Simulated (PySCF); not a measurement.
# Where the electron goes

Compound: C5H13B2F.
Cartesian coordinates in Å at the PBE0-D3(BJ)/def2-SVP level; atoms count from 1:
```
atom  x, y, z in Å
C1    -2.2711    0.8425    0.6455
C2    -1.4789   -0.4106    0.3071
C3    -0.4757   -0.2070   -0.8261
C4     0.2025   -1.5325   -1.2271
B5     0.7404    0.7503   -0.5432
C6     1.3314    1.0174    0.8829
B7     2.5620    0.0757    1.0304
F8     2.4463   -1.0463    1.7335
H9    -1.6104    1.6669    0.9601
H10   -2.8426    1.1982   -0.2270
H11   -2.9877    0.6648    1.4617
H12   -2.1782   -1.2215    0.0346
H13   -0.9485   -0.7737    1.2057
H14   -1.0144    0.1629   -1.7184
H15    0.9213   -1.4044   -2.0519
H16    0.7422   -1.9828   -0.3775
H17   -0.5500   -2.2677   -1.5558
H18    1.3385    1.1990   -1.5011
H19    0.6146    0.8438    1.6983
H20    1.7309    2.0468    0.8916
H21    3.6402    0.2790    0.5170
```

Computed, not measured: TDDFT PBE0/def2-SVPD, vertical, gas phase, core orbitals frozen in the response (PySCF).

Frontier orbitals with the atoms that hold most of them (Löwdin shares over 4%, at most four atoms; ? is withheld):

```json
{"orbital": "HOMO-3", "ε (eV)": "-9.51", "atoms": "C1 20%, C4 20%, C3 17%, C2 16%"}
{"orbital": "HOMO-2", "ε (eV)": "-9.11", "atoms": "B7 18%, C6 14%, F8 14%, H21 13%"}
{"orbital": "HOMO-1", "ε (eV)": "-8.65", "atoms": "?"}
{"orbital": "HOMO", "ε (eV)": "-8.18", "atoms": "?"}
{"orbital": "LUMO", "ε (eV)": "-1.47", "atoms": "B5 29%, B7 20%, C6 16%, F8 7%"}
{"orbital": "LUMO+1", "ε (eV)": "0.24", "atoms": "B7 33%, B5 22%, F8 10%, H21 8%"}
{"orbital": "LUMO+2", "ε (eV)": "0.60", "atoms": "B5 24%, B7 19%, C1 7%, H20 7%"}
```

(1) Which atoms hold the HOMO, and with what shares?

(2) Which atoms hold the HOMO-1, and with what shares?

(3) How does S1 compare with the orbital gap of 6.71 eV?

(4) Give energy, strength and leading configuration of S1, S2, S3 and S6, and follow the Löwdin shares of the leading atoms from the occupied to the empty orbital.

## Answers

(1) C3 (bonded to B, 2 C and H) 26%; B5 (bonded to 2 C and H) 21%; C6 (bonded to 2 B and 2 H) 9%; C2 (bonded to 2 C and 2 H) 8%. By element: carbon 43% or more, boron 21% or more.

(2) B5 (bonded to 2 C and H) 18%; C6 (bonded to 2 B and 2 H) 15%; C3 (bonded to B, 2 C and H) 13%; H18 (bonded to B) 13%. By element: carbon 29% or more, boron 18% or more, hydrogen 13% or more.

(3) S1 is at 5.25 eV (f = 0.019), 1.47 eV below the gap, made of HOMO→LUMO (95%). 

(4) 
- S1 (5.25 eV, f 0.019), HOMO→LUMO (95%): C3 26% → at most 8%, B5 21% → 29%, B7 at most 9% → 20%
- S2 (5.66 eV, f 0.0092), HOMO-1→LUMO (91%): B5 18% → 29%, C6 15% → 16%, B7 at most 13% → 20%
- S3 (6.13 eV, f 0.0011), HOMO-2→LUMO (85%): B7 18% → 20%, C6 14% → 16%, B5 at most 13% → 29%
- S6 (7.18 eV, f 0.0071), HOMO→LUMO+1 (82%): C3 26% → at most 8%, B5 21% → 22%, B7 at most 9% → 33%

Löwdin shares depend on the basis, the more so with diffuse functions.

On one thread of an Intel Xeon at 2.70 GHz, no GPU, on a shared host, this took 1.7 min wall and 1.1 GiB of memory at its peak.

One conformer stands for the species.
